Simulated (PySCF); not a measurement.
Species: C3H8OSi.
Numbering: `[CH2:1]=[C:2]([CH3:3])[O:4][SiH3:5]` (hydrogens: H6, H7 on C1; H8, H9, H10 on C3; H11, H12, H13 on Si5)

Computed by this run: PBE0-D3(BJ)/def2-SVP geometry optimisation, gas phase (PySCF 2.14.0); density fitting, grid level 1; the optimiser is geomeTRIC in internal coordinates, started from a GFN2-xTB structure with every atom displaced at random (about 0.01 Å).

Step 0: E = -13150.2750 eV
```
atom  x, y, z in Å  |  force x, y, z in eV/Å
C1     -0.5394    0.9489    1.0325   -0.980   1.179   1.063
C2     -0.5711    0.0299    0.0955    0.495  -1.309  -1.350
C3     -1.8256   -0.6430   -0.4173    1.603   0.333   1.148
O4      0.5842   -0.4275   -0.5145   -4.411  -0.456   0.033
Si5     2.1322   -0.1097   -0.3821    1.767   0.567   0.274
H6     -1.4768    1.3168    1.4820    0.333  -0.208  -0.141
H7      0.3645    1.4281    1.3628    0.626   0.196   0.187
H8     -1.7192   -1.7081   -0.2438   -0.131  -0.604   0.028
H9     -1.8964   -0.4777   -1.4643   -0.234   0.161  -1.408
H10    -2.6892   -0.2555    0.0981   -0.579   0.171   0.249
H11     2.4077    1.2959   -0.6784    0.263   0.605  -0.210
H12     2.6507   -1.0269   -1.3671    0.827  -0.443  -0.560
H13     2.5900   -0.3830    0.9732    0.420  -0.192   0.688
```

Step 1: E = -13150.6032 eV
```
atom  x, y, z in Å  |  force x, y, z in eV/Å
C1     -0.5220    0.9651    1.0310    0.280  -0.178  -0.100
C2     -0.5830    0.0314    0.0697   -0.255   0.105   0.073
C3     -1.8374   -0.6349   -0.3890   -0.056   0.047  -0.245
O4      0.4730   -0.4288   -0.6372    0.743   0.005   0.000
Si5     2.1202   -0.1032   -0.3953   -0.338  -0.045   0.034
H6     -1.4236    1.2524    1.5612   -0.162   0.096   0.062
H7      0.4171    1.4359    1.3363   -0.012  -0.015  -0.034
H8     -1.7739   -1.7196   -0.2067   -0.023   0.003   0.003
H9     -1.9225   -0.4994   -1.4860   -0.073  -0.046   0.235
H10    -2.7345   -0.2323    0.1014    0.077  -0.017  -0.012
H11     2.4289    1.3218   -0.7202   -0.022  -0.018   0.018
H12     2.8691   -1.0098   -1.3109   -0.124   0.036   0.000
H13     2.5000   -0.3906    1.0221   -0.035   0.025  -0.034
```

Task: Estimate the geometry and energy of step 2. (The exact step hangs on the optimiser's Hessian estimate; all steps are aligned on step 1, rigid shifts and turns removed.)

Result: E = -13150.6186 eV, largest force 0.261 eV/Å
```
atom  x, y, z in Å  |  force x, y, z in eV/Å
C1     -0.4928    0.9489    1.0106   -0.032   0.014   0.053
C2     -0.5798    0.0173    0.0518   -0.109   0.036  -0.018
C3     -1.8461   -0.6409   -0.3935    0.085   0.035  -0.057
O4      0.4862   -0.4417   -0.6476    0.246  -0.087  -0.002
Si5     2.1132   -0.0903   -0.3740   -0.193  -0.036  -0.027
H6     -1.3854    1.2808    1.5422    0.012  -0.012  -0.019
H7      0.4608    1.4006    1.2964   -0.006   0.014  -0.002
H8     -1.7923   -1.7259   -0.2109    0.001   0.002   0.013
H9     -1.9649   -0.5075   -1.4813   -0.020   0.004   0.033
H10    -2.7248   -0.2304    0.1186    0.012   0.004   0.023
H11     2.3992    1.3425   -0.6782    0.008   0.009   0.019
H12     2.8640   -0.9763   -1.3009   -0.008   0.006  -0.016
H13     2.4743   -0.3889    1.0433    0.003   0.012   0.000
```

The energy changes by -0.0155 eV. The first-order estimate −F·Δx gives -0.0283 eV and the mean of the old and new forces, exact on a quadratic surface, -0.0158 eV. The step makes an angle of 78° with the force vector and moves no atom by more than 0.069 Å.

The cost below is that of the whole optimisation. Hardware: an Arm Neoverse V1 with one thread, shared host with 32 logical CPUs at a one-minute load of 15. Cost: 38 s of wall time, 0.47 GiB resident at most.
